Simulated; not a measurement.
Calculated with an electronic-structure code (gas phase, PBE0-D4/def2-TZVP geometries, no zero-point term in ΔE). CCSD(T)/CBS is the MP2 limit (def2-TZVPP, def2-QZVPP) plus CCSD(T) − MP2 in def2-TZVPP, frozen cores. This one scheme is used for every species. DFT in def2-TZVPP. B3LYP here is the variant with VWN-RPA as its local correlation; programs differ in this. For Br outer-core shells are correlated without core-valence functions, which leaves a few kJ/mol of doubt a bond. Scalar relativity is left out up to krypton. One conformer a species, not always the lowest.

Reaction (ligand exchange at a B–O bond): `COB(C)Br` + NH₃ → `CB(N)Br` + CH₃OH

Problem. Is it downhill or uphill in electronic energy at CCSD(T)/CBS, and by how much? (Estimate.)

Solution. The program gave: Uphill: ΔE = +4.0 kcal/mol.

Problem. What do these levels give: revPBE-D4, CAM-B3LYP-D4, ωB97M-V, BLYP, r2SCAN, PBE0, B3LYP, CAM-B3LYP, MP2/def2-SVP, CCSD/def2-TZVPP, HF/def2-QZVPP, MP2/def2-QZVPP? (Best estimate.)

Solution. The calculation gave: revPBE-D4 3.4, CAM-B3LYP-D4 3.7, ωB97M-V 3.5, BLYP 3.5, r2SCAN 3.8, PBE0 2.5, B3LYP 3.2, CAM-B3LYP 3.3, MP2/def2-SVP 4.1, CCSD/def2-TZVPP 3.6, HF/def2-QZVPP 2.9, MP2/def2-QZVPP 4.0 kcal/mol.

Largest T1 diagnostic among the species: 0.011.

Leaving LDA and LC-ωPBE aside and taking each functional with its dispersion term where it has one, the values, not all of them listed here, spread over 1.9 kcal/mol, from HSE06-D4 to B97M-V. In def2-TZVPP, CCSD(T) changes the Hartree–Fock value by +1.2 kcal/mol (the triples alone add +0.4 kcal/mol) and MP2 changes it by +1.2 kcal/mol.

Wall times of runs on species here (4 to 11 atoms): LC-wPBE/def2-TZVPP single point (2 runs), 0.75 to 1.7 s each on 2 to 4 threads; CCSD(T)/def2-SVP single point (4 runs), 0.51 to 19 s each on 2 to 4 threads; HSE06-D4/def2-TZVPP single point, 6 s on 4 threads; PBE0-D4/def2-TZVP vibrational analysis (4 runs), 7.5 s to 5.1 min each on 2 to 4 threads. They ran on AMD EPYC 7B13 or AMD EPYC 7R13 (where recorded). Some hosts were shared with other jobs. The program was a development build.
